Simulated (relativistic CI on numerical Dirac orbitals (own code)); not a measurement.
# Line list: Electric-dipole lines, Sg⁸⁺

Computed by Dirac-Coulomb-Breit CI, KLI orbitals optimised for each configuration, a model potential for QED, unscaled Slater integrals (own radial code, finite nucleus).

CI space (outside the closed core [Xe] 4f14): 5d10 5f12 6s2 6p6, 5d10 5f13 6s2 6p5, 5d10 5f12 6s2 6p5 6d, 5d10 5f11 6s2 6p6 6d, 5d10 5f13 6s 6p6, 5d10 5f11 6s2 6p6 7s, 5d10 5f11 6s2 6p6 5g, 5d10 5f12 6s2 6p5 7s, 5d10 5f12 6s 6p6 6d, 5d10 5f12 6s2 6p5 6g, 5d10 5f12 6s 6p6 6f, 5d10 5f11 6s2 6p6 7d, 5d10 5f11 6s2 6p6 8s, 5d9 5f13 6s2 6p6, 5d10 5f12 6s2 6p5 8s, 5d10 5f13 6p6 6d, 5d10 5f13 6p6 7s, 5d10 5f14 6p6, 5d10 5f14 6p5 6d. Double excitations out of closed p, d and f shells are left out; levels of such configurations are missing from the list, as are those of other unlisted configurations, and high levels can miss mixing partners.

```csv
λ vac (nm),Lower,Upper,A (s⁻¹),log gf,S velocity/length
25.117,5d10 5f13 6s2 6p5 3F_4 [1],5d10 5f12 6s2 6p5 6d 3D°_3 [346],1.21e+10,-0.10,0.66
25.129,5d10 5f13 6s2 6p5 3G_5 [3],5d10 5f11 6s2 6p6 6d 3G°_4 [379],6.24e+09,-0.27,0.66
25.250,5d10 5f13 6s2 6p5 3G_5 [3],5d10 5f11 6s2 6p6 6d 3G°_4 [371],4.85e+09,-0.38,0.68
25.267,5d10 5f13 6s2 6p5 3F_4 [1],5d10 5f12 6s2 6p5 6d 3D°_3 [332],6.42e+09,-0.37,0.67
25.272,5d10 5f13 6s2 6p5 3F_4 [1],5d10 5f12 6s2 6p5 6d 3G°_5 [331],1.07e+10,0.05,0.68
25.301,5d10 5f13 6s2 6p5 1F_3 [2],5d10 5f12 6s2 6p5 6d 3D°_3 [346],6.91e+09,-0.33,0.82
25.370,5d10 5f13 6s2 6p5 3G_5 [3],5d10 5f12 6s2 6p5 6d 3F°_4 [360],1.05e+10,-0.04,0.67
25.485,5d10 5f13 6s2 6p5 3F_4 [1],5d10 5f12 6s2 6p5 6d 3G°_5 [308],1.02e+10,0.04,0.80
25.782,5d10 5f13 6s2 6p5 3F_4 [1],5d10 5f12 6s2 6p5 6d 3G°_5 [279],1.02e+10,0.05,0.68
25.863,5d10 5f13 6s2 6p5 3G_5 [3],5d10 5f12 6s2 6p5 6d 3G°_5 [308],4.57e+09,-0.30,0.83
25.904,5d10 5f13 6s2 6p5 3G_5 [3],5d10 5f12 6s2 6p5 6d 3H°_6 [303],3.17e+09,-0.38,0.86
25.915,5d10 5f13 6s2 6p5 3F_4 [1],5d10 5f12 6s2 6p5 6d 3G°_5 [266],3.19e+09,-0.45,0.88
26.015,5d10 5f13 6s2 6p5 1F_3 [2],5d10 5f12 6s2 6p5 6d 3D°_3 [276],8.59e+09,-0.21,0.79
26.039,5d10 5f13 6s2 6p5 1F_3 [2],5d10 5f12 6s2 6p5 6d 3G°_4 [274],4.00e+09,-0.44,0.75
26.105,5d10 5f13 6s2 6p5 3F_4 [1],5d10 5f12 6s2 6p5 6d 3G°_5 [255],3.02e+09,-0.47,0.70
26.110,5d10 5f13 6s2 6p5 3G_5 [3],5d10 5f12 6s2 6p5 6d 3H°_6 [284],2.62e+10,0.54,0.85
26.135,5d10 5f13 6s2 6p5 1F_3 [2],5d10 5f12 6s2 6p5 6d 3F°_4 [265],1.46e+10,0.13,0.77
26.169,5d10 5f13 6s2 6p5 3G_5 [3],5d10 5f12 6s2 6p5 6d 3G°_5 [279],5.11e+09,-0.24,0.67
26.186,5d10 5f12 6s2 6p6 3H_6 [4],5d10 5f11 6s2 6p6 6d 3I°_7 [300],6.52e+09,0.00,0.52
26.226,5d10 5f13 6s2 6p5 3F_4 [1],5d10 5f12 6s2 6p5 6d 3F°_4 [244],1.69e+10,0.19,0.75
26.227,5d10 5f12 6s2 6p6 3H_6 [4],5d10 5f12 6s2 6p5 6d 3I°_7 [296],5.70e+09,-0.05,0.50
26.306,5d10 5f13 6s2 6p5 3G_5 [3],5d10 5f12 6s2 6p5 6d 3G°_5 [266],7.30e+09,-0.08,0.80
26.343,5d10 5f13 6s2 6p5 1F_3 [2],5d10 5f12 6s2 6p5 6d 3D°_2 [253],7.23e+09,-0.42,0.77
26.358,5d10 5f13 6s2 6p5 3G_5 [3],5d10 5f12 6s2 6p5 6d 3G°_5 [264],6.59e+09,-0.12,0.71
26.503,5d10 5f13 6s2 6p5 3G_5 [3],5d10 5f12 6s2 6p5 6d 3G°_5 [255],1.32e+10,0.19,0.74
26.764,5d10 5f13 6s2 6p5 3G_5 [3],5d10 5f12 6s2 6p5 6d 3I°_5 [232],3.39e+09,-0.40,0.76
26.798,5d10 5f13 6s2 6p5 1D_2 [6],5d10 5f12 6s2 6p5 6d 1D°_2 [302],1.41e+10,-0.12,0.70
26.878,5d10 5f13 6s2 6p5 1F_3 [2],5d10 5f12 6s2 6p5 6d 3F°_3 [204],6.31e+09,-0.32,0.79
27.789,5d10 5f12 6s2 6p6 3H_6 [4],5d10 5f12 6s2 6p5 6d 3G°_5 [174],7.64e+09,-0.01,0.40
28.228,5d10 5f12 6s2 6p6 3H_6 [4],5d10 5f12 6s2 6p5 6d 3I°_7 [149],2.44e+09,-0.36,0.51
```

Terms are leading LS components. Brackets give the number of a level in order of energy, since labels repeat. The list gives strong lines, with weight on those to low levels, among the lowest 400 of 3944 levels, so that lines to higher ones, which can be the strongest, are missing. Levels whose partners in the same complex of configurations lie outside the list can be far off, and so can their lines. Rates are taken at the computed energies, electric ones in the length gauge. A velocity-to-length ratio far from 1 marks an uncertain rate.

At this charge configurations can still be misplaced by up to about 7 % of their energy. Levels and lines within the n = 5 or 6 shells can be off by up to 10 % or somewhat more, and those that change n by about 2 %, since core polarisation is missing. Levels that differ in their count of f electrons can be misplaced by several ten thousand cm⁻¹, since the correlation energy of f electrons is missing or only estimated; rates across such gaps can be off by orders of magnitude. The computed lowest level isn't the tabulated ground level, which NIST ASD gives as 5f12 3H6.

LS names give the leading component of a level, which can be under half, so a name can repeat, a term be missing and a line seem to break the LS rules.

Cost: the run behind this took 6.8 s (wall time) on one thread of Intel Xeon Platinum 8375C (Ice Lake). The host was shared with other jobs, which can slow a run.
